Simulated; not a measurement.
All-electron atom: the radium ion Ra+ in [Rn] 7s1 (the NIST ground configuration). All-electron calculation, Dirac Kohn-Sham, LDA (Slater exchange, Perdew-Wang correlation), spin-unpolarised, spherical densities, finite nucleus; Fermi nuclear charge, rms radius 5.7211 fm. Program: a radial shooting solver on a logarithmic mesh with Libxc functionals.

Normalised radial functions P(r) = r R(r) (large component), r in bohr:

```
   r/bohr * 5d5/2, o 6d3/2 (the largest magnitude, 1.08, reaches the edge; | marks zero, & curves that meet)
 0.001743                             &
   0.0024                             &
 0.003305                             &
 0.004552                             &
 0.006268                             &
 0.008632                             &
  0.01189                             &
  0.01637                             o*
  0.02254                             o*
  0.03105                             |o *
  0.04275                             |o   *
  0.05888                             | o     *
  0.08108                             |  o      *
   0.1108                             | o       *
   0.1525                             |o *
   0.2101                     *     o |
   0.2893              *          o   |
   0.3984                    *      o |
   0.5487                             |  o      *
   0.7556                             |     o                   *
    1.041                             |  o                       *
    1.433                         o   |               *
    1.973                 o           |     *
    2.718              o              |*
    3.742                o            *
    5.154                     o       *
    7.097                          o  *
    9.774                            o*
    13.46                             &
```

5d5/2: eigenvalue -72.377 eV, 2 radial nodes at r = 0.168, 0.467 bohr, <r> = 1.01 bohr, 90 % of the charge inside 1.48 bohr. 6d3/2 (empty): eigenvalue -6.518 eV, 3 radial nodes at r = 0.162, 0.442, 1.20 bohr, <r> = 3.48 bohr, 90 % of the charge inside 5.32 bohr.

Timing: the run behind this took 0.21 s of wall time on one thread (processor not recorded).
